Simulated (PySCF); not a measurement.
NMR parameters of B(py)H3

B(py)H3, C5H8BN, point group C1.

Geometry (Å), atoms numbered from 1 in this order:
```xyz
15

B    -0.0131   -0.0038   -2.2607
N     0.0119   -0.0321   -0.6613
C     1.0321    0.5169    0.0121
C     1.0595    0.5608    1.3988
C    -0.0021    0.0123    2.1130
C    -1.0560   -0.5612    1.4056
C    -1.0117   -0.5669    0.0192
H     1.8324    0.9219   -0.6086
H     1.9115    1.0177    1.9045
H    -0.0069    0.0280    3.2049
H    -1.9096   -1.0081    1.9173
H    -1.7998   -1.0043   -0.5959
H     1.1538    0.0360   -2.6279
H    -0.6257    1.0184   -2.5592
H    -0.6092   -1.0118   -2.6178
```

GIAO calculations in PySCF 2.14.0 with density-fitted response routines on the PBE0-D3(BJ)/def2-SVP structure: isolated species, non-relativistic, equivalent atoms averaged; basis pcSseg-1.

(1) Give the isotropic shieldings (ppm) with KT2, PBE0.

(2) And the chemical shifts, against references computed in the same way?

(3) Which part of the shielding of N2 depends on the functional?

(4) What couplings does B3LYP/pcJ-1 (spin–dipole term only in couplings to heteroatoms) give?

Results:

(1) 
```csv
atoms,environment,KT2,PBE0
N2,"nitrogen bonded to 2 C, B",-16.9,-31.1
C3/C7,"carbon bonded to C, N, H",40.9,30.0
C5,"carbon bonded to 2 C, H",53.8,41.8
C4/C6,"carbon bonded to 2 C, H",63.6,54.9
B1,"boron bonded to N, 3 H",114.2,115.7
H8/H12,"hydrogen on a carbon bonded to C, N",22.53,22.33
H10,hydrogen on a carbon bonded to 2 C,23.85,23.49
H9/H11,hydrogen on a carbon bonded to 2 C,24.21,23.92
H13/H14/H15,hydrogen on a boron bonded to N,27.89,28.08
HOMO–LUMO gap (eV),–,3.32,5.26
```

(2) 
```tsv
atoms	nucleus, reference	KT2	PBE0
N2	$^{15}$N, NH3	281.2	296.7
C3/C7	$^{13}$C, TMS	142.4	154.4
C5	$^{13}$C, TMS	129.4	142.6
C4/C6	$^{13}$C, TMS	119.7	129.5
B1	$^{11}$B, BF3·OEt2	-14.3	-15.0
H8/H12	$^{1}$H, TMS	8.65	8.94
H10	$^{1}$H, TMS	7.33	7.77
H9/H11	$^{1}$H, TMS	6.97	7.35
H13/H14/H15	$^{1}$H, TMS	3.29	3.19
```

(3) Diamagnetic: KT2 330, PBE0 331 ppm; paramagnetic: KT2 -347, PBE0 -362 ppm. The diamagnetic part, set mainly by inner electrons, hardly moves; the paramagnetic part goes with low-lying magnetically allowed excitations and carries the spread.

(4) $^{1}J$(C3,H8) = 196.3, $^{1}J$(C4,H9) = 175.7, $^{1}J$(C5,H10) = 173.0, $^{1}J$(B1,H13) = 110.7, $^{1}J$(C3,C4) = 63.3, $^{1}J$(C4,C5) = 59.5, $^{1}J$(N2,C3) = -10.8, $^{1}J$(B1,N2) = -6.6, $^{2}J$(H13,H14) = -13.4, $^{2}J$(C4,H8) = 6.9, $^{2}J$(C3,H9) = 4.9, $^{2}J$(N2,H8) = -4.5, $^{2}J$(N2,C4) = 2.4, $^{2}J$(C3,C5) = -2.2 Hz (averaged over equivalent pairs; isotopes $^{13}$C, $^{1}$H, $^{11}$B, $^{15}$N).

Experimental scales use liquid or dissolved standards, which lie at an offset from isolated NH3 (liquid NH3: subtract about 20 ppm). Unscaled 15N shifts of sp2 nitrogen come out 20 to 40 ppm too high even then.

Wall time of the runs with 15 atoms in the input: PBE0/pcSseg-1 NMR shielding, 60 s; KT2/pcSseg-1 NMR shielding, 72 s; B3LYP/pcJ-1 indirect spin-spin coupling, 2.1 min. They ran on one thread of AMD EPYC. Each time covers all that its run computed. The hosts were shared with other jobs, which can slow a run.
